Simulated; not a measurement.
Consider the redistribution: `O[SiH2][CH2][GeH2][OH]` + `[OH][GeH2][NH][SiH3]` → `O[SiH2]N[SiH3]` + `[OH][GeH2][CH2][GeH2][OH]`.

Computed with an electronic-structure code on PBE0-D4/def2-TZVP structures; ΔE is electronic, products minus reactants. CBS: MP2 limit from def2 TZ/QZ plus the TZ coupled-cluster correction, frozen cores. Functionals use def2-TZVPP. B3LYP here is the variant with VWN-RPA as its local correlation; programs differ in this. For Ge outer-core shells are correlated without core-valence functions, which leaves a few kJ/mol of doubt a bond. Scalar relativity is left out up to krypton. One conformer a species, not always the lowest.

```json
{"level": "PBE-D4", "ΔE (kcal/mol)": "-6.9", "difference from CCSD(T)/CBS": "0.8"}
{"level": "r2SCAN-D4", "ΔE (kcal/mol)": "-7.3", "difference from CCSD(T)/CBS": "0.4"}
{"level": "PBE0-D4", "ΔE (kcal/mol)": "-7.1", "difference from CCSD(T)/CBS": "0.6"}
{"level": "B3LYP-D4", "ΔE (kcal/mol)": "-7.5", "difference from CCSD(T)/CBS": "0.2"}
{"level": "PBE0", "ΔE (kcal/mol)": "-7.1", "difference from CCSD(T)/CBS": "0.6"}
{"level": "B3LYP", "ΔE (kcal/mol)": "-7.5", "difference from CCSD(T)/CBS": "0.2"}
{"level": "MP2/def2-QZVPP", "ΔE (kcal/mol)": "-7.8", "difference from CCSD(T)/CBS": "-0.1"}
{"level": "SCS-MP2/def2-QZVPP", "ΔE (kcal/mol)": "-7.7", "difference from CCSD(T)/CBS": "0.0"}
{"level": "HF/CBS(def2)", "ΔE (kcal/mol)": "-7.6", "difference from CCSD(T)/CBS": "0.1"}
{"level": "CCSD/CBS(def2)", "ΔE (kcal/mol)": "-7.8", "difference from CCSD(T)/CBS": "-0.1"}
{"level": "CCSD(T)/CBS", "ΔE (kcal/mol)": "-7.7", "difference from CCSD(T)/CBS": "0"}
```

Largest T1 diagnostic among the species: 0.012.

CCSD(T)/CBS has its own doubt, a few kJ/mol and more with outer-core shells, so smaller differences from it don't rank the levels.

Wall-clock times of runs on species here (11 to 13 atoms): PBE-D4/def2-TZVPP single point (4 runs), 1.9 to 11 s each on 2 to 4 threads, plus one NVIDIA H100 GPU for 2 of the runs; CCSD(T)/def2-TZVPP single point (4 runs), 8 s to 2.3 min each on 2 to 4 threads, plus one NVIDIA H100 GPU for 2 of the runs. They ran on AMD EPYC 7R13 or Arm Neoverse V2. The hosts and some GPUs were shared with other jobs. The program was a development build.
